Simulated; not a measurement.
Ne III, 8 electrons, occupied as [He] 2s2 2p4 (the NIST ground configuration).

Method: Dirac Kohn-Sham, LDA (Slater exchange, Perdew-Wang correlation), spin-unpolarised, spherical densities, point nucleus; open shells are shared between the two j in proportion to 2j + 1; computed with a radial shooting solver on a logarithmic mesh with Libxc functionals.

Energy parts (eV):
| part | energy |
|---|---|
| total | -3427.193 |
| kinetic | 3423.831 |
| electron-nucleus | -7957.100 |
| Hartree | 1390.341 |
| exchange-correlation | -284.265 |

Orbitals (lengths in bohr, moments of r in powers of bohr; <r^-3> diverges for s and p1/2):
| orbital | occ. | eigenvalue (eV) | <r^-3> | <r> | <r^4> |
|---|---|---|---|---|---|
| 1s1/2 | 2 | -876.3323 | - | 0.1586 | 0.002997 |
| 2s1/2 | 2 | -77.7005 | - | 0.8331 | 1.286 |
| 2p1/2 | 1.33333 | -55.0318 | - | 0.8102 | 1.545 |
| 2p3/2 | 2.66667 | -54.8958 | 14.60 | 0.8118 | 1.556 |
| 3s1/2 | 0 | -16.1590 | - | 2.741 | 117.5 |
| 3p1/2 | 0 | -11.9743 | - | 3.149 | 217.3 |
| 3p3/2 | 0 | -11.9603 | 1.502 | 3.153 | 218.2 |
| 3d3/2 | 0 | -7.2862 | 0.06253 | 4.009 | 638.4 |
| 3d5/2 | 0 | -7.2858 | 0.06248 | 4.010 | 638.6 |

The highest occupied level is 2p3/2 at -54.896 eV. The density falls to 0.001 e/bohr^3 at r = 2.38 bohr.

Run on one thread of a shared host, so times are rough (Intel(R) Xeon(R) Platinum 8375C CPU @ 2.90GHz): 0.06 s of CPU time, 0.06 s wall, 14 iterations on 2476 mesh points.
